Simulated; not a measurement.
# Two structures, one formula

The two ends of one reaction step of CH9BOSi, singlet (PBE0-D4/def2-TZVP).

A:

B1  (0.186, -1.843, 0.528)
C2  (-0.870, 1.599, 1.177)
H3  (-0.975, -1.888, 0.212)
H4  (0.589, -2.363, 1.530)
H5  (0.098, 1.248, 1.535)
O6  (1.074, -1.201, -0.255)
Si7  (0.897, -0.358, -1.671)
H8  (-1.500, 0.746, 0.923)
H9  (-0.727, 2.222, 0.294)
H10  (-1.353, 2.184, 1.959)
H11  (1.436, 1.006, -1.460)
H12  (-0.536, -0.296, -2.055)
H13  (1.682, -1.055, -2.718)
(Å)

B:

B1  (-0.351, -0.605, 0.774)
C2  (-1.120, 0.723, 1.197)
H3  (-0.835, -1.209, -0.175)
H4  (0.010, -1.338, 1.661)
H5  (1.429, 0.708, 0.403)
O6  (1.080, -0.114, 0.046)
Si7  (0.941, -0.304, -1.635)
H8  (-2.076, 0.455, 1.659)
H9  (-1.356, 1.387, 0.357)
H10  (-0.578, 1.310, 1.949)
H11  (2.140, 0.390, -2.176)
H12  (-0.284, 0.347, -2.142)
H13  (0.998, -1.748, -1.918)
(Å)

Program: an electronic-structure code. Basis: def2-TZVPP. Cores are frozen in the correlated methods. B3LYP uses VWN-RPA correlation.

Q: Which structure is lower at CCSD(T), and by how much? (To be estimated.)

A: The calculation gives: A, by 24.64 kcal/mol (electronic energy, against the other). By their contacts, A is a complex of BSiH₅O ([BH2][O][SiH3]) + CH₄ and B is CH₉BOSi ([CH3][BH2][OH][SiH3]).

All methods give the same order:

| method | E(B) − E(A) (kcal/mol) |
| --- | --- |
| SPW92 | 13.25 |
| PBE-D4 | 21.67 |
| BLYP-D4 | 27.52 |
| r2SCAN-D4 | 23.52 |
| B97M-V | 25.71 |
| PBE0-D4 | 21.81 |
| B3LYP-D4 | 27.16 |
| r2SCAN0-D4 | 23.25 |
| BHLYP-D4 | 27.88 |
| CAM-B3LYP-D4 | 26.20 |
| wB97X-V | 24.49 |
| wB97M-V | 23.75 |
| B2PLYP | 27.32 |
| PBE-QIDH | 22.53 |
| RPA on PBE | 25.84 |
| HF | 36.15 |
| MP2 | 24.17 |
| CCSD | 25.82 |
| CCSD(T) | 24.64 |

The T1 diagnostic stays at or below 0.012.

Labels in which every atom is bracketed show which atoms are joined, not bond orders.

For scale, one of the runs: CCSD(T)/def2-TZVPP, 261 basis functions, launched by `dft run in.yaml --threads 4 --pin off --events-out ev --progress --plain --max-ram 9574MiB`. Hardware: 4 CPU threads of an Arm Neoverse N1, shared host. Wall time 3.3 min; peak host memory 6.2 GiB.
